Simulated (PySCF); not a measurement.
# Md⁹⁴⁺: ionisation energy

Md⁹⁴⁺ [He] 2s2 2p3 [2p1/2^2 2p3/2^1, M_J = 3/2] → Md⁹⁵⁺ [He] 2s2 2p2 [2p1/2^2, M_J = 0], as a difference of total energies. Calculation: PySCF 2.14, in an even-tempered Gaussian basis (16 s from 100 bohr⁻², ratio 2.4; 14 p from 130 bohr⁻², ratio 2.4; 5 d from 430 bohr⁻², ratio 2.6; 4 f from 650 bohr⁻², ratio 2.6); the two-component X2C-1e Hamiltonian. Correlated levels: nothing frozen; the 26 highest virtual spinors dropped. "Screened" scales the spin-orbit matrix elements by Boettger's factors to mimic the two-electron term; Breit and QED terms are absent.

```csv
method,ionisation energy (eV)
GHF (spin-free),34221.7
GMP2 (spin-free),34222.4
GHF (screened spin-orbit),32533.2
GMP2 (screened spin-orbit),32534.1
```

For this ion Breit and QED terms and the two-electron picture change, all absent here, outweigh the correlation shift from GHF to GMP2.

The spin-free rows relax to the high-spin LS determinant and lack the spin-orbit shift.

The labels give the starting determinants; with spin-orbit coupling the two ends relaxed to ⟨J²⟩ = 3.75, ⟨L²⟩ = 2.68, ⟨S²⟩ = 1.47 and ⟨J²⟩ = 0.00, ⟨L²⟩ = 1.33, ⟨S²⟩ = 1.33.

For comparison: 32500 ± 400 eV (theoretical estimate listed by NIST; NIST Atomic Spectra Database, ionization energies).
